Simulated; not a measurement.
All-electron atom: neutral oganesson in [Rn] 5f14 6d10 7s2 7p6 (a chosen configuration; the ground configuration is not known).

Calculated with a radial shooting solver on a logarithmic mesh with Libxc functionals: Dirac Kohn-Sham, revPBE, spin-unpolarised, spherical densities, point nucleus.

Energy parts (hartree):
part                        energy
total                  -55200.0628
kinetic                 88825.0976
electron-nucleus      -162357.0625
Hartree                 19126.7616
exchange-correlation     -794.8594

Orbitals (lengths in bohr, moments of r in powers of bohr; r(90%) holds 90 % of the orbital's charge):
| orbital | occ. | eigenvalue (hartree) | <r^2> | r(90%) | <1/r> | small-component weight |
|---|---|---|---|---|---|---|
| 1s1/2 | 2 | -8263.859 | 0.0001120 | 0.0168 | 229.8 | 2.43e-01 |
| 2s1/2 | 2 | -1729.027 | 0.001580 | 0.0583 | 62.85 | 6.08e-02 |
| 2p1/2 | 2 | -1674.049 | 0.0009979 | 0.0487 | 62.09 | 6.09e-02 |
| 2p3/2 | 4 | -1124.261 | 0.002156 | 0.0685 | 30.62 | 4.34e-02 |
| 3s1/2 | 2 | -468.8256 | 0.01069 | 0.143 | 21.24 | 2.13e-02 |
| 3p1/2 | 2 | -445.3349 | 0.009313 | 0.136 | 20.94 | 2.12e-02 |
| 3p3/2 | 4 | -310.8682 | 0.01537 | 0.173 | 12.57 | 1.60e-02 |
| 3d3/2 | 4 | -280.2872 | 0.01117 | 0.152 | 12.47 | 1.59e-02 |
| 3d5/2 | 6 | -259.3812 | 0.01266 | 0.161 | 11.44 | 1.50e-02 |
| 4s1/2 | 2 | -137.9808 | 0.04822 | 0.296 | 8.822 | 8.41e-03 |
| 4p1/2 | 2 | -126.9958 | 0.04677 | 0.294 | 8.632 | 8.28e-03 |
| 4p3/2 | 4 | -87.98006 | 0.07071 | 0.359 | 5.819 | 6.28e-03 |
| 4d3/2 | 4 | -72.91250 | 0.06645 | 0.354 | 5.651 | 6.03e-03 |
| 4d5/2 | 6 | -67.12130 | 0.07294 | 0.370 | 5.279 | 5.66e-03 |
| 4f5/2 | 6 | -47.43962 | 0.06129 | 0.350 | 5.074 | 5.30e-03 |
| 4f7/2 | 8 | -45.70674 | 0.06409 | 0.357 | 4.936 | 5.14e-03 |
| 5s1/2 | 2 | -38.16635 | 0.1833 | 0.569 | 4.040 | 3.29e-03 |
| 5p1/2 | 2 | -33.26732 | 0.1896 | 0.582 | 3.895 | 3.15e-03 |
| 5p3/2 | 4 | -21.66028 | 0.2807 | 0.707 | 2.816 | 2.33e-03 |
| 5d3/2 | 4 | -15.13204 | 0.3090 | 0.750 | 2.621 | 2.08e-03 |
| 5d5/2 | 6 | -13.58772 | 0.3386 | 0.785 | 2.467 | 1.93e-03 |
| 5f5/2 | 6 | -5.75179 | 0.4242 | 0.902 | 2.137 | 1.51e-03 |
| 5f7/2 | 8 | -5.39289 | 0.4440 | 0.923 | 2.081 | 1.45e-03 |
| 6s1/2 | 2 | -8.18026 | 0.7105 | 1.12 | 1.839 | 1.08e-03 |
| 6p1/2 | 2 | -6.31051 | 0.7938 | 1.19 | 1.714 | 9.70e-04 |
| 6p3/2 | 4 | -3.53569 | 1.246 | 1.49 | 1.260 | 6.39e-04 |
| 6d3/2 | 4 | -1.42961 | 1.808 | 1.83 | 1.036 | 4.44e-04 |
| 6d5/2 | 6 | -1.17542 | 2.052 | 1.96 | 0.9657 | 3.93e-04 |
| 7s1/2 | 2 | -1.01930 | 3.574 | 2.55 | 0.7448 | 2.32e-04 |
| 7p1/2 | 2 | -0.53946 | 4.909 | 3.03 | 0.6299 | 1.67e-04 |
| 7p3/2 | 4 | -0.19843 | 10.20 | 4.45 | 0.4239 | 7.63e-05 |

The highest occupied level is 7p3/2 at -5.399 eV. The density falls to 0.001 e/bohr^3 at r = 4.86 bohr. Summed over all electrons, <r^2> = 98.82 bohr^2, which gives a Langevin (diamagnetic) susceptibility term of -78.3 x 10^-6 cm^3/mol.

Cost: the calculation behind this took 0.34 s (wall time) on one thread (processor not recorded).
